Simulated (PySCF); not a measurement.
All values below come from PySCF with PBE-D3(BJ)/def2-TZVP // r2SCAN-D4/def2-SVP. Gas-phase values, no solvent. One relaxed conformer stands for a flexible species; it need not be the lowest. 

Reference species: [Ag(C2H4)(OH)] (neutral, multiplicity 1).

* **charge on the central atom (Mulliken)**: 0.26 e
* **coordination number**: 3

Changed species: [Ag(CNH)(OH)] (L = CNH, X = OH; the reference has L = C2H4, X = OH).

Predict the effect on the charge on the central atom (Mulliken) and coordination number.

the charge on the central atom (Mulliken) drops by 0.09 e, to 0.17 e; the coordination number decreases by 1, to 2.
